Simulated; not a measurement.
Results of a calculation; reference values are marked as such.
All-electron atom: neutral strontium in [Kr] 5s2. Code: a radial shooting solver on a logarithmic mesh with Libxc functionals. Model: Dirac Kohn-Sham, PBEsol, spin-unpolarised, spherical densities, point nucleus.

Normalised radial functions P(r) = r R(r) (large component), r in bohr:

```
   r/bohr * 4p1/2, o 5s1/2 (the largest magnitude, 0.82, reaches the edge; | marks zero, & curves that meet)
 0.004461                             *o
 0.007038                             *o
   0.0111                             |*o
  0.01766                             | &
  0.02786                             | o*
  0.04396                             o     *
  0.06936                           o |        *
   0.1094                          o  |       *
   0.1727                            o|*
   0.2724                  *          |  o
   0.4298                *            |   o
   0.6781                          o  |     *
     1.07                     o       |                          *
    1.688                             |o                        *
    2.685                             |         *   o
    4.236                             | *              o
    6.683                             *       o
    10.54                             * o
    16.64                             &
```

4p1/2: eigenvalue -23.593 eV, 2 radial nodes at r = 0.178, 0.605 bohr, <r> = 1.54 bohr, 90 % of the charge inside 2.32 bohr. 5s1/2: eigenvalue -3.536 eV, 4 radial nodes at r = 0.0499, 0.202, 0.579, 1.65 bohr, <r> = 4.32 bohr, 90 % of the charge inside 6.39 bohr.

Cost: the run behind this needed 0.17 s on one thread (processor not recorded).
